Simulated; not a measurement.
Reactions of C₃H₆AlNO, SMILES `C=[N][Al]1[CH2]C[O]1`.

Program: an electronic-structure code. Geometries: PBE0-D4/def2-TZVP. ΔE: electronic, gas phase. CBS: MP2 limit from def2 TZ/QZ plus the TZ coupled-cluster correction, frozen cores. This one scheme is used for every species, atoms too. For atomizations the MP2-based limit and the directly extrapolated one differ by several kJ/mol either way, and by 10 to 25 for some Ge, Se and Sn compounds, so smaller differences from it don't rank the levels. DFT in def2-TZVPP. B3LYP here is the variant with VWN-RPA as its local correlation; programs differ in this. Open shells (•) are unrestricted, without spin–orbit coupling. Spin–orbit coupling would lower the free atoms: a little for Al, C, O. One conformer a species, not always the lowest. Close contacts that the SMILES don't draw, and that count in the energies: Al···N 2.39 Å in `CO[C]1=N[CH2][AlH]1`.

```json
{"reaction": "`C=[N][Al]1[CH2]C[O]1` → `CO[C]1=N[CH2][AlH]1`", "B3LYP-D4 (kcal/mol)": "54.2", "CCSD/CBS(def2) (kcal/mol)": "56.6", "PBE-D4 (kcal/mol)": "49.2", "r2SCAN-D4 (kcal/mol)": "53.7", "CCSD(T)/CBS(def2) (kcal/mol)": "55.1"}
{"reaction": "`C=[N][Al]1[CH2]C[O]1` → Al• + 3 C• + 6 H• + N• + O•", "B3LYP-D4 (kcal/mol)": "1146.7", "CCSD/CBS(def2) (kcal/mol)": "1124.6", "PBE-D4 (kcal/mol)": "1178.6", "r2SCAN-D4 (kcal/mol)": "1149.9", "CCSD(T)/CBS(def2) (kcal/mol)": "1145.1"}
{"reaction": "`C=[N][Al]1[CH2]C[O]1` + NH₃ → `[NH2][Al]1[CH2]C[O]1` + `C=N`", "B3LYP-D4 (kcal/mol)": "-4.2", "CCSD/CBS(def2) (kcal/mol)": "-5.5", "PBE-D4 (kcal/mol)": "-4.4", "r2SCAN-D4 (kcal/mol)": "-4.4", "CCSD(T)/CBS(def2) (kcal/mol)": "-5.4"}
{"reaction": "`C=[N][Al]1[CH2]C[O]1` + HCl → `[Cl][Al]1[CH2]C[O]1` + `C=N`", "B3LYP-D4 (kcal/mol)": "-22.4", "CCSD/CBS(def2) (kcal/mol)": "-23.9", "PBE-D4 (kcal/mol)": "-23.2", "r2SCAN-D4 (kcal/mol)": "-23.7", "CCSD(T)/CBS(def2) (kcal/mol)": "-24.0"}
{"reaction": "`C=[N][Al]1[CH2]C[O]1` + `C=C(F)OC` → `C[O][Al]1[CH2]C[O]1` + `C=NC(=C)F`", "B3LYP-D4 (kcal/mol)": "-21.2", "CCSD/CBS(def2) (kcal/mol)": "-21.5", "PBE-D4 (kcal/mol)": "-21.0", "r2SCAN-D4 (kcal/mol)": "-21.1", "CCSD(T)/CBS(def2) (kcal/mol)": "-21.8"}
{"reaction": "`C=[N][Al]1[CH2]C[O]1` → `C=C1[NH][AlH][CH2]O1`", "B3LYP-D4 (kcal/mol)": "19.1", "CCSD/CBS(def2) (kcal/mol)": "21.9", "PBE-D4 (kcal/mol)": "16.8", "r2SCAN-D4 (kcal/mol)": "18.3", "CCSD(T)/CBS(def2) (kcal/mol)": "21.5"}
{"reaction": "`C=[N][Al]1[CH2]C[O]1` + SiH₄ → `[SiH3][Al]1[CH2]C[O]1` + `C=N`", "B3LYP-D4 (kcal/mol)": "15.6", "CCSD/CBS(def2) (kcal/mol)": "14.5", "PBE-D4 (kcal/mol)": "10.5", "r2SCAN-D4 (kcal/mol)": "14.5", "CCSD(T)/CBS(def2) (kcal/mol)": "14.0"}
{"reaction": "`C=[N][Al]1[CH2]C[O]1` + CH₃OH → `C[O][Al]1[CH2]C[O]1` + `C=N`", "B3LYP-D4 (kcal/mol)": "-16.1", "CCSD/CBS(def2) (kcal/mol)": "-16.6", "PBE-D4 (kcal/mol)": "-15.1", "r2SCAN-D4 (kcal/mol)": "-15.8", "CCSD(T)/CBS(def2) (kcal/mol)": "-16.6"}
```

Largest T1 diagnostic: 0.018, for Al•.

Wall times of runs on species here (2 to 13 atoms): PBE-D4/def2-TZVPP single point (14 runs), 0.25 to 6 s each; PBE0-D4/def2-TZVPP single point (14 runs), 0.2 to 5.5 s each; B3LYP-D4/def2-TZVPP single point (14 runs), 0.25 to 8 s each; PBE0-D4/def2-TZVP vibrational analysis (9 runs), 1.5 s to 4 min each; PBE0-D4/def2-TZVP relaxation (14 runs), 0.65 s to 2 min each; CCSD(T)/def2-TZVPP single point (14 runs), 0.25 s to 6.6 min each. They ran on 2 to 4 threads of various AMD EPYC, Arm Neoverse and Intel Xeon processors (where recorded). Some hosts were shared with other jobs. The program was a development build.
